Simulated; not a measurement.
Species: Si29H35(NH2)1 nanodot, groups spread as far apart as possible (charge 0, multiplicity 1).

Method: PBE-D3(BJ)/def2-SVP run with an electronic-structure code. No frequencies were computed at this level.

Input:
```yaml
crystal:
  periodic: [false, false, false]
  atoms:
    - { symbol: Si, position_ang: [0.120046, 0.122319, -0.034797] }
    - { symbol: Si, position_ang: [-1.273811, -1.26959, 1.367549] }
    - { symbol: Si, position_ang: [-1.267986, 1.523623, -1.440248] }
    - { symbol: Si, position_ang: [1.512304, -1.27879, -1.434057] }
    - { symbol: Si, position_ang: [1.519874, 1.513293, 1.362289] }
    - { symbol: Si, position_ang: [-2.599088, -2.586756, -0.117383] }
    - { symbol: Si, position_ang: [-2.594797, 0.085955, -2.794706] }
    - { symbol: Si, position_ang: [-2.609106, 0.183129, 2.696559] }
    - { symbol: Si, position_ang: [-2.611136, 2.849868, 0.006251] }
    - { symbol: Si, position_ang: [0.067846, -2.615784, -2.769762] }
    - { symbol: Si, position_ang: [0.156921, -2.615823, 2.709544] }
    - { symbol: Si, position_ang: [0.189521, 2.865794, -2.755589] }
    - { symbol: Si, position_ang: [0.069017, 2.85427, 2.688297] }
    - { symbol: Si, position_ang: [2.833877, -2.61824, 0.019186] }
    - { symbol: Si, position_ang: [2.853021, 0.167733, -2.76317] }
    - { symbol: Si, position_ang: [2.843991, 0.060798, 2.701433] }
    - { symbol: Si, position_ang: [2.867916, 2.842356, -0.075537] }
    - { symbol: Si, position_ang: [-3.97732, -1.333465, -1.558536] }
    - { symbol: Si, position_ang: [-3.97025, 1.595268, 1.429944] }
    - { symbol: Si, position_ang: [-1.368161, -3.982807, -1.538935] }
    - { symbol: Si, position_ang: [-1.335058, -1.347971, -4.138089] }
    - { symbol: Si, position_ang: [-1.356304, 1.608274, 4.053961] }
    - { symbol: Si, position_ang: [-1.359764, 4.207702, 1.433374] }
    - { symbol: Si, position_ang: [1.566508, -3.974947, 1.436544] }
    - { symbol: Si, position_ang: [1.591279, -1.362377, 4.062539] }
    - { symbol: Si, position_ang: [1.611141, 1.610115, -4.115236] }
    - { symbol: Si, position_ang: [1.618531, 4.211971, -1.492682] }
    - { symbol: Si, position_ang: [4.195121, -1.36978, 1.446636] }
    - { symbol: Si, position_ang: [4.217633, 1.583567, -1.504177] }
    - { symbol: H, position_ang: [-3.430237, 0.960348, -3.644287] }
    - { symbol: H, position_ang: [-3.464019, -0.68564, 3.538615] }
    - { symbol: H, position_ang: [-3.458625, 3.693192, -0.862388] }
    - { symbol: H, position_ang: [0.945011, -3.452564, -3.61503] }
    - { symbol: H, position_ang: [-0.710782, -3.454044, 3.562659] }
    - { symbol: H, position_ang: [-0.677816, 3.717847, -3.596058] }
    - { symbol: H, position_ang: [0.937655, 3.702603, 3.530749] }
    - { symbol: H, position_ang: [3.68028, -3.46213, -0.850508] }
    - { symbol: H, position_ang: [3.693906, -0.702471, -3.611618] }
    - { symbol: H, position_ang: [3.69113, 0.933319, 3.541333] }
    - { symbol: H, position_ang: [3.71593, 3.677245, 0.800641] }
    - { symbol: H, position_ang: [-4.700241, -2.243219, -2.471915] }
    - { symbol: H, position_ang: [-5.09879, -0.654191, -0.896436] }
    - { symbol: H, position_ang: [-5.056905, 0.89136, 0.742923] }
    - { symbol: H, position_ang: [-4.714579, 2.498588, 2.325887] }
    - { symbol: H, position_ang: [-2.289415, -4.668189, -2.469297] }
    - { symbol: H, position_ang: [-0.698079, -5.121875, -0.905217] }
    - { symbol: H, position_ang: [-2.244059, -2.245908, -4.872776] }
    - { symbol: H, position_ang: [-0.63752, -0.663597, -5.229241] }
    - { symbol: H, position_ang: [-2.259704, 2.516825, 4.782504] }
    - { symbol: H, position_ang: [-0.669567, 0.916519, 5.147068] }
    - { symbol: H, position_ang: [-2.269047, 4.927745, 2.343047] }
    - { symbol: H, position_ang: [-0.678097, 5.307718, 0.748155] }
    - { symbol: H, position_ang: [0.869629, -5.055588, 0.735556] }
    - { symbol: H, position_ang: [2.472945, -4.719093, 2.330541] }
    - { symbol: H, position_ang: [0.911683, -0.669684, 5.15999] }
    - { symbol: H, position_ang: [2.502544, -2.265677, 4.787837] }
    - { symbol: H, position_ang: [0.92056, 0.936265, -5.216666] }
    - { symbol: H, position_ang: [2.526292, 2.516246, -4.831807] }
    - { symbol: H, position_ang: [0.933203, 5.303012, -0.796563] }
    - { symbol: H, position_ang: [2.526809, 4.942303, -2.394413] }
    - { symbol: H, position_ang: [4.917853, -2.277857, 2.354789] }
    - { symbol: H, position_ang: [5.29282, -0.684217, 0.761089] }
    - { symbol: H, position_ang: [5.310502, 0.890714, -0.8189] }
    - { symbol: H, position_ang: [4.945254, 2.49188, -2.408424] }
    - { symbol: N, position_ang: [-3.407489, -3.635502, 1.011909] }
    - { symbol: H, position_ang: [-3.860816, -4.469307, 0.673968] }
    - { symbol: H, position_ang: [-3.979486, -3.22318, 1.731778] }
basis:
  gaussian: { orbitals: def2-svp }
hamiltonian:
  xc: pbe
  dispersion: d3bj
relax:
  max_steps: 150
  f_tol: 0.02
scf:
  lower_state_search: "off"
```

Output:

```
[...]
these checks for a lower state are left out or cut short: stability, starts, cluster_reference, orbital_swaps, neighbouring_geometries, increment
8002 factors; their error is unknown
mean field evaluation 96: about -230362.3905 eV, gradient 1.9e0 eV
mean field -230361.47452415 eV, -8465.6280441469 hartree, gradient 2.5e-6 eV, S^2 0.000000; 0 other end points of the search recorded, 0 dependent functions left out
reference -230361.47462440 eV, -8465.6280478312 hartree; 225, 225 occupied and 496, 496 virtual orbitals, 8002 factors
relax step  11: F+E_penalty+E_count = -230366.80402180 eV  Δ(F+E_penalty+E_count) = -1.883e-4 eV  max|allowed force component| = 3.017e-2 eV/Å  Δτ_max = 0.0302 Å  (21 SCF iters, accepted)
these checks for a lower state are left out or cut short: stability, starts, cluster_reference, orbital_swaps, neighbouring_geometries, increment
8002 factors; their error is unknown
mean field -230361.47465238 eV, -8465.6280488594 hartree, gradient 2.5e-6 eV, S^2 0.000000; 0 other end points of the search recorded, 0 dependent functions left out
reference -230361.47475262 eV, -8465.6280525431 hartree; 225, 225 occupied and 496, 496 virtual orbitals, 8002 factors
relax step  12: F+E_penalty+E_count = -230366.80420416 eV  Δ(F+E_penalty+E_count) = -1.824e-4 eV  max|allowed force component| = 3.551e-2 eV/Å  Δτ_max = 0.0289 Å  (21 SCF iters, accepted)
these checks for a lower state are left out or cut short: stability, starts, cluster_reference, orbital_swaps, neighbouring_geometries, increment
8002 factors; their error is unknown
mean field -230361.47364441 eV, -8465.6280118171 hartree, gradient 2.6e-6 eV, S^2 0.000000; 0 other end points of the search recorded, 0 dependent functions left out
reference -230361.47374457 eV, -8465.6280154979 hartree; 225, 225 occupied and 496, 496 virtual orbitals, 8002 factors
relax step  13: F+E_penalty+E_count = -230366.80442632 eV  Δ(F+E_penalty+E_count) = -2.222e-4 eV  max|allowed force component| = 3.646e-2 eV/Å  Δτ_max = 0.0590 Å  (20 SCF iters, accepted)
these checks for a lower state are left out or cut short: stability, starts, cluster_reference, orbital_swaps, neighbouring_geometries, increment
8002 factors; their error is unknown
mean field -230361.47258904 eV, -8465.6279730330 hartree, gradient 2.7e-6 eV, S^2 0.000000; 0 other end points of the search recorded, 0 dependent functions left out
reference -230361.47268910 eV, -8465.6279767102 hartree; 225, 225 occupied and 496, 496 virtual orbitals, 8002 factors
relax step  14: F+E_penalty+E_count = -230366.80459174 eV  Δ(F+E_penalty+E_count) = -1.654e-4 eV  max|allowed force component| = 2.750e-2 eV/Å  Δτ_max = 0.0572 Å  (20 SCF iters, accepted)
these checks for a lower state are left out or cut short: stability, starts, cluster_reference, orbital_swaps, neighbouring_geometries, increment
8002 factors; their error is unknown
mean field evaluation 128: about -230361.4677 eV, gradient 1.3e-3 eV
mean field -230361.46771052 eV, -8465.6277937506 hartree, gradient 1.9e-6 eV, S^2 0.000000; 0 other end points of the search recorded, 0 dependent functions left out
reference -230361.46781033 eV, -8465.6277974187 hartree; 225, 225 occupied and 496, 496 virtual orbitals, 8002 factors
relax step  15: F+E_penalty+E_count = -230366.80298161 eV  Δ(F+E_penalty+E_count) = +1.610e-3 eV  max|allowed force component| = 6.609e-2 eV/Å  Δτ_max = 0.0843 Å  (20 SCF iters, rejected (line search))
these checks for a lower state are left out or cut short: stability, starts, cluster_reference, orbital_swaps, neighbouring_geometries, increment
8002 factors; their error is unknown
mean field -230361.46800478 eV, -8465.6278045644 hartree, gradient 2.7e-6 eV, S^2 0.000000; 0 other end points of the search recorded, 0 dependent functions left out
reference -230361.46810468 eV, -8465.6278082357 hartree; 225, 225 occupied and 496, 496 virtual orbitals, 8002 factors
relax step  16: F+E_penalty+E_count = -230366.80510569 eV  Δ(F+E_penalty+E_count) = -5.140e-4 eV  max|allowed force component| = 2.283e-2 eV/Å  Δτ_max = 0.0411 Å  (21 SCF iters, accepted)
these checks for a lower state are left out or cut short: stability, starts, cluster_reference, orbital_swaps, neighbouring_geometries, increment
8002 factors; their error is unknown
mean field -230361.45407334 eV, -8465.6272925934 hartree, gradient 3.0e-6 eV, S^2 0.000000; 0 other end points of the search recorded, 0 dependent functions left out
reference -230361.45417290 eV, -8465.6272962523 hartree; 225, 225 occupied and 496, 496 virtual orbitals, 8002 factors
relax step  17: F+E_penalty+E_count = -230366.80284060 eV  Δ(F+E_penalty+E_count) = +2.265e-3 eV  max|allowed force component| = 5.002e-2 eV/Å  Δτ_max = 0.0691 Å  (20 SCF iters, rejected (line search))
these checks for a lower state are left out or cut short: stability, starts, cluster_reference, orbital_swaps, neighbouring_geometries, increment
8002 factors; their error is unknown
mean field -230361.46405274 eV, -8465.6276593299 hartree, gradient 2.7e-6 eV, S^2 0.000000; 0 other end points of the search recorded, 0 dependent functions left out
reference -230361.46415253 eV, -8465.6276629968 hartree; 225, 225 occupied and 496, 496 virtual orbitals, 8002 factors
relax step  18: F+E_penalty+E_count = -230366.80540983 eV  Δ(F+E_penalty+E_count) = -3.041e-4 eV  max|allowed force component| = 2.264e-2 eV/Å  Δτ_max = 0.0334 Å  (21 SCF iters, accepted)
these checks for a lower state are left out or cut short: stability, starts, cluster_reference, orbital_swaps, neighbouring_geometries, increment
8002 factors; their error is unknown
mean field -230361.45325801 eV, -8465.6272626307 hartree, gradient 3.0e-6 eV, S^2 0.000000; 0 other end points of the search recorded, 0 dependent functions left out
reference -230361.45335764 eV, -8465.6272662919 hartree; 225, 225 occupied and 496, 496 virtual orbitals, 8002 factors
relax step  19: F+E_penalty+E_count = -230366.80019279 eV  Δ(F+E_penalty+E_count) = +5.217e-3 eV  max|allowed force component| = 7.580e-2 eV/Å  Δτ_max = 0.0477 Å  (20 SCF iters, rejected (line search))
these checks for a lower state are left out or cut short: stability, starts, cluster_reference, orbital_swaps, neighbouring_geometries, increment
8002 factors; their error is unknown
mean field evaluation 160: about -230362.3712 eV, gradient 6.1e-3 eV
mean field -230361.46252229 eV, -8465.6276030868 hartree, gradient 2.8e-6 eV, S^2 0.000000; 0 other end points of the search recorded, 0 dependent functions left out
reference -230361.46262199 eV, -8465.6276067505 hartree; 225, 225 occupied and 496, 496 virtual orbitals, 8002 factors
relax step  20: F+E_penalty+E_count = -230366.80627261 eV  Δ(F+E_penalty+E_count) = -8.628e-4 eV  max|allowed force component| = 1.225e-2 eV/Å  Δτ_max = 0.0213 Å  (21 SCF iters, accepted)
Total energy: -230366.80637231 eV, -8465.8239859526 hartree
Atom 0 at     0.120007     0.141062    -0.052661 Å, force     0.003299     0.001128    -0.002420 eV/Å
Atom 1 at    -1.239878    -1.217678     1.293116 Å, force    -0.002217     0.001757     0.002231 eV/Å
Atom 2 at    -1.231070     1.502558    -1.411027 Å, force    -0.000484    -0.002630    -0.000200 eV/Å
Atom 3 at     1.469206    -1.230281    -1.402686 Å, force    -0.002264    -0.001282    -0.001527 eV/Å
Atom 4 at     1.477822     1.478755     1.322161 Å, force    -0.000280     0.001261     0.001707 eV/Å
Atom 5 at    -2.494527    -2.713603    -0.025764 Å, force    -0.000288     0.002142    -0.005811 eV/Å
Atom 6 at    -2.692952     0.144176    -2.668609 Å, force    -0.001251     0.000632    -0.002127 eV/Å
Atom 7 at    -2.704026     0.142606     2.545810 Å, force     0.000328    -0.002691     0.001545 eV/Å
Atom 8 at    -2.493496     2.958118    -0.050905 Å, force    -0.001945     0.003372    -0.001822 eV/Å
Atom 9 at     0.101944    -2.471708    -2.870431 Å, force     0.001634    -0.002605     0.001474 eV/Å
Atom 10 at     0.076991    -2.495465     2.772288 Å, force    -0.003475    -0.001717     0.002651 eV/Å
Atom 11 at     0.150263     2.762132    -2.849271 Å, force    -0.003025     0.002791    -0.001687 eV/Å
Atom 12 at     0.109414     2.744259     2.768645 Å, force     0.001867     0.000904     0.000469 eV/Å
Atom 13 at     2.698218    -2.704766    -0.030848 Å, force     0.001434    -0.000558    -0.004697 eV/Å
Atom 14 at     2.942459     0.123192    -2.651953 Å, force     0.002193    -0.003649    -0.000640 eV/Å
Atom 15 at     2.909367     0.098297     2.591356 Å, force     0.000659     0.003503    -0.001252 eV/Å
Atom 16 at     2.760423     2.926774    -0.026926 Å, force     0.002319    -0.000017     0.001762 eV/Å
Atom 17 at    -3.933907    -1.429453    -1.413034 Å, force     0.004452    -0.002207    -0.000137 eV/Å
Atom 18 at    -3.963117     1.706419     1.303567 Å, force     0.001932     0.001207    -0.000427 eV/Å
Atom 19 at    -1.255392    -3.940115    -1.619117 Å, force     0.001611     0.002009    -0.000051 eV/Å
Atom 20 at    -1.442246    -1.212085    -4.134815 Å, force    -0.001798    -0.000464     0.002787 eV/Å
Atom 21 at    -1.460032     1.498838     4.019831 Å, force    -0.002465     0.001284     0.000245 eV/Å
Atom 22 at    -1.245732     4.210910     1.513832 Å, force    -0.000668    -0.001158     0.000496 eV/Å
Atom 23 at     1.430774    -3.960660     1.518087 Å, force    -0.002355    -0.000459     0.000117 eV/Å
Atom 24 at     1.641635    -1.263558     4.040632 Å, force     0.001335    -0.000249     0.000320 eV/Å
Atom 25 at     1.703307     1.504695    -4.107776 Å, force     0.000526    -0.000043     0.001435 eV/Å
Atom 26 at     1.525671     4.202012    -1.584425 Å, force    -0.000061    -0.000304    -0.001227 eV/Å
Atom 27 at     4.162006    -1.464576     1.340496 Å, force     0.000830    -0.001133     0.001077 eV/Å
Atom 28 at     4.212031     1.665923    -1.392882 Å, force     0.000533     0.002328    -0.000892 eV/Å
Atom 29 at    -3.616614     1.035332    -3.468055 Å, force    -0.000433     0.000415     0.000237 eV/Å
Atom 30 at    -3.634148    -0.746051     3.344238 Å, force    -0.001955    -0.001593     0.001306 eV/Å
Atom 31 at    -3.291267     3.887924    -0.936616 Å, force     0.000432     0.000223    -0.000129 eV/Å
Atom 32 at     0.984952    -3.281116    -3.792534 Å, force     0.000758    -0.000799    -0.000703 eV/Å
Atom 33 at    -0.824617    -3.282861     3.693515 Å, force     0.001370     0.001056    -0.001829 eV/Å
Atom 34 at    -0.718814     3.581047    -3.776441 Å, force     0.000431    -0.001065     0.000712 eV/Å
Atom 35 at     0.989558     3.543300     3.702595 Å, force     0.000782     0.000413     0.000777 eV/Å
Atom 36 at     3.499568    -3.635016    -0.913281 Å, force    -0.000658     0.000976     0.001071 eV/Å
Atom 37 at     3.863581    -0.763557    -3.458659 Å, force    -0.000713     0.000426     0.000703 eV/Å
Atom 38 at     3.840023     0.974625     3.398699 Å, force    -0.000357    -0.000700    -0.000582 eV/Å
Atom 39 at     3.569074     3.843455     0.862595 Å, force    -0.000413    -0.000483    -0.000232 eV/Å
Atom 40 at    -4.583954    -2.347959    -2.424901 Å, force    -0.000469     0.000252     0.000401 eV/Å
Atom 41 at    -5.044164    -0.781682    -0.628038 Å, force    -0.002220     0.001283     0.002321 eV/Å
Atom 42 at    -5.065374     1.071303     0.501287 Å, force     0.000208     0.000268     0.000027 eV/Å
Atom 43 at    -4.597687     2.645357     2.302988 Å, force     0.000441     0.000888    -0.000069 eV/Å
Atom 44 at    -2.259958    -4.561594    -2.563886 Å, force    -0.000117    -0.001113    -0.000118 eV/Å
Atom 45 at    -0.452568    -5.060271    -1.014927 Å, force     0.000583     0.002070    -0.000650 eV/Å
Atom 46 at    -2.383013    -2.204241    -4.777878 Å, force     0.000128     0.000611    -0.000626 eV/Å
Atom 47 at    -0.789430    -0.415850    -5.230847 Å, force     0.001127     0.001503    -0.000125 eV/Å
Atom 48 at    -2.401835     2.497212     4.651880 Å, force     0.000888    -0.000616     0.000160 eV/Å
Atom 49 at    -0.828231     0.696227     5.123805 Å, force    -0.000099     0.000013    -0.001770 eV/Å
Atom 50 at    -2.241615     4.847633     2.454905 Å, force    -0.000292     0.000739     0.000948 eV/Å
Atom 51 at    -0.443066     5.311829     0.876724 Å, force     0.000010    -0.000789     0.000303 eV/Å
Atom 52 at     0.621420    -5.049967     0.870570 Å, force     0.001969     0.003058     0.001920 eV/Å
Atom 53 at     2.424837    -4.609945     2.452676 Å, force     0.000194    -0.000405     0.001002 eV/Å
Atom 54 at     1.008325    -0.463651     5.146280 Å, force     0.000862    -0.001454    -0.002058 eV/Å
Atom 55 at     2.581586    -2.262773     4.674257 Å, force     0.000255    -0.000254     0.001194 eV/Å
Atom 56 at     1.060011     0.717660    -5.216312 Å, force     0.000710     0.000908     0.000981 eV/Å
Atom 57 at     2.655142     2.496359    -4.735016 Å, force     0.001293     0.000380    -0.000502 eV/Å
Atom 58 at     0.739485     5.311676    -0.941563 Å, force     0.000335    -0.002507    -0.000859 eV/Å
Atom 59 at     2.529961     4.829345    -2.523022 Å, force    -0.000313     0.000273     0.000271 eV/Å
Atom 60 at     4.788155    -2.412440     2.336716 Å, force     0.000944    -0.000096    -0.000485 eV/Å
Atom 61 at     5.271100    -0.829070     0.547368 Å, force    -0.002918    -0.001469     0.001713 eV/Å
Atom 62 at     5.309920     1.014419    -0.597395 Å, force    -0.003314     0.001090    -0.001471 eV/Å
Atom 63 at     4.853952     2.608047    -2.384563 Å, force     0.000626    -0.000359     0.000361 eV/Å
Atom 64 at    -3.231871    -3.838768     1.112964 Å, force    -0.010805    -0.012250    -0.000729 eV/Å
Atom 65 at    -3.729528    -4.646344     0.723142 Å, force     0.004898     0.007463     0.007810 eV/Å
Atom 66 at    -3.787559    -3.426865     1.870732 Å, force     0.003460    -0.001508    -0.004682 eV/Å
Dipole moment:    -0.287651    -0.220410     0.097657 e Å
Checks for a lower state left out: stability, starts, cluster_reference, orbital_swaps, neighbouring_geometries, increment
```

Cost: around 100 core-minutes (rough).
